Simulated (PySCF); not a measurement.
Computed spectra and the visible range. Vertical TDDFT excitations of isolated species (PySCF; the level stands beside each; core orbitals frozen in the response), one conformer each, no solvent. Ions are computed without counter-ions or solvent.

1. `C1=C(C2=CO[CH+]S2)CC1`
2. `NC(=S)c1cccnc1`
3. `Cc1co[c+](CC#C)s1`
4. `COC(=O)C1=NC=NN=C1`
5. `Fc1ccc(F)nc1`
6. `O=CC1=COC=CC1=S`
7. `O=C1C=C(C(F)F)C(=O)C1`

Problem. For which of them does the calculation put a singlet between 380 and 750 nm?

Solution. 1, 2, 4, 6 and 7.

1. (B3LYP/def2-SVPD on a GFN2-xTB geometry) 422 nm (f 0.080); 259 nm (f 0.000); 255 nm (f 0.000); 252 nm (f 0.349); 242 nm (f 0.000). S1 lies in the visible range (380 to 750 nm), at 422 nm, f = 0.080; light of that wavelength is violet, and its complementary colour is yellow-green; a Tamm–Dancoff triplet lies at 569 nm, without intensity as long as spin–orbit coupling is left out.
2. (B3LYP/def2-SVPD on a GFN2-xTB geometry) 454 nm (f 0.003); 311 nm (f 0.029); 302 nm (f 0.086); 296 nm (f 0.035); 267 nm (f 0.016). S1 lies in the visible range (380 to 750 nm), at 454 nm, f = 0.0029; light of that wavelength is blue, and its complementary colour is yellow; a Tamm–Dancoff triplet lies at 509 nm, without intensity as long as spin–orbit coupling is left out.
3. (B3LYP/def2-SVPD on a GFN2-xTB geometry) 359 nm (f 0.000); 337 nm (f 0.068); 264 nm (f 0.111); 219 nm (f 0.000); 218 nm (f 0.000). No computed singlet lies in the visible range (380 to 750 nm); the lowest, at 359 nm, stands 0.19 eV above its violet end (3.26 eV); a Tamm–Dancoff triplet lies at 393 nm, without intensity as long as spin–orbit coupling is left out.
4. (CAM-B3LYP/def2-SVPD on a GFN2-xTB geometry) 426 nm (f 0.004); 322 nm (f 0.000); 257 nm (f 0.000); 235 nm (f 0.000); 223 nm (f 0.161). S1 lies in the visible range (380 to 750 nm), at 426 nm, f = 0.0036; light of that wavelength is violet, and its complementary colour is yellow-green; a Tamm–Dancoff triplet lies at 551 nm, without intensity as long as spin–orbit coupling is left out.
5. (CAM-B3LYP/def2-SVPD on a GFN2-xTB geometry) 234 nm (f 0.075); 226 nm (f 0.004); 198 nm (f 0.000); 193 nm (f 0.043); 167 nm (f 0.002).
6. (PBE0/def2-SVPD on a GFN2-xTB geometry) 521 nm (f 0.000); 453 nm (f 0.000); 350 nm (f 0.012); 330 nm (f 0.000); 287 nm (f 0.311). 2 computed singlets (S1 to S2) lie in the visible range (380 to 750 nm), S2 for one at 453 nm, dark in the vertical dipole picture (f under 0.0005); light of that wavelength is blue, and its complementary colour is yellow; a Tamm–Dancoff triplet lies at 615 nm, without intensity as long as spin–orbit coupling is left out.
7. (PBE0/def2-SVPD on a GFN2-xTB geometry) 428 nm (f 0.000); 333 nm (f 0.000); 238 nm (f 0.000); 217 nm (f 0.312); 210 nm (f 0.013). S1 lies in the visible range (380 to 750 nm), at 428 nm, dark in the vertical dipole picture (f under 0.0005); light of that wavelength is violet, and its complementary colour is yellow-green; a Tamm–Dancoff triplet lies at 501 nm, without intensity as long as spin–orbit coupling is left out.

Wall time of the runs: TDDFT PBE0/def2-SVPD (2 runs, 13 to 14 atoms), 25 to 53 s each; TDDFT CAM-B3LYP/def2-SVPD (2 runs, 11 to 15 atoms), 30 to 52 s each; TDDFT B3LYP/def2-SVPD (3 runs, 15 to 16 atoms), 50 to 55 s each. They ran on one thread of Arm Neoverse V2 or Intel Xeon 6975P-C (where recorded). This isn't a like-for-like benchmark. Some hosts were shared with other jobs, which can slow a run.
